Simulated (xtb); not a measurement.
xtb input:

```bash
xtb mol.xyz --gfn 1 --sp --chrg 1 --uhf 0
```
mol.xyz:
```
6

C      1.40089610    -0.12771822    -0.08619572
C      0.22142190    -0.01764924    -0.01156384
O     -1.12368377     0.14763239     0.10582275
H      2.46176120    -0.23306503    -0.15847468
H     -1.61110123    -0.55826995     0.59022957
H     -1.59509782     0.48248062    -0.69177949
```

**Question.** Predict the final energy.

**Answer.** -9.92103 Eh (GFN1-xTB).
